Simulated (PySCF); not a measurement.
C3H7ClOSi, SMILES O=CCC[SiH2]Cl. Atoms are numbered in the order given.

```xyz
13

O      1.4266     1.3386     1.2628
C      1.8849     0.3070     1.6898
C      1.4590    -1.0334     1.1779
C      0.7027    -0.9441    -0.1404
Si    -0.5313     0.4871    -0.2920
Cl    -2.0210    -0.2609    -1.5710
H      2.6335     0.3232     2.5186
H      0.8259    -1.4649     1.9786
H      2.3392    -1.6979     1.1301
H      0.1405    -1.8717    -0.3246
H      1.4108    -0.8433    -0.9803
H     -0.0197     1.6960    -0.9819
H     -1.2279     0.7885     0.9885
```

Geometry optimised at PBE0-D3(BJ)/def2-SVP. The structure was generated by enumeration, and PubChem lists no compound with its InChIKey, so it may never have been made. One conformer was computed; it need not be the lowest.

Two levels are set side by side: PBE/pcSseg-1 (PySCF) and PBE0/pcSseg-1 (PySCF). GIAO shifts against H2O (¹⁷O), HCl (³⁵Cl), TMS (²⁹Si), TMS (¹H), TMS (¹³C) at the same level; non-relativistic, no solvent, atoms listed together averaged. Without spin–orbit terms, shifts of atoms bonded to Cl or Br come out too high at both levels. Differences are taken from unrounded values.

| quantity | PBE0 |
|---|---|
| δ(¹⁷O) of O1 (ppm) | 663.6 |
| δ(¹³C) of C2 (ppm) | 212.8 |
| δ(¹³C) of C3 (ppm) | 45.7 |
| δ(¹³C) of C4 (ppm) | 12.3 |
| δ(²⁹Si) of Si5 (ppm) | -14.1 |
| δ(³⁵Cl) of Cl6 (ppm) | 10.1 |
| δ(¹H) of H7 (ppm) | 9.94 |

### Question
What does PBE give, and how far is it from PBE0? (Estimate from the structure and the level; the computed values follow.)

### Answer

```tsv
quantity	PBE	PBE minus PBE0
δ(¹⁷O) of O1 (ppm)	656.9	-6.7
δ(¹³C) of C2 (ppm)	210.8	-1.9
δ(¹³C) of C3 (ppm)	48.6	2.9
δ(¹³C) of C4 (ppm)	14.1	1.8
δ(²⁹Si) of Si5 (ppm)	-15.0	-0.9
δ(³⁵Cl) of Cl6 (ppm)	27.7	17.6
δ(¹H) of H7 (ppm)	10.12	0.18
```

Rough cost on one machine, each run with all the roots and properties that it gave: PBE0 against PBE within a factor of 2.
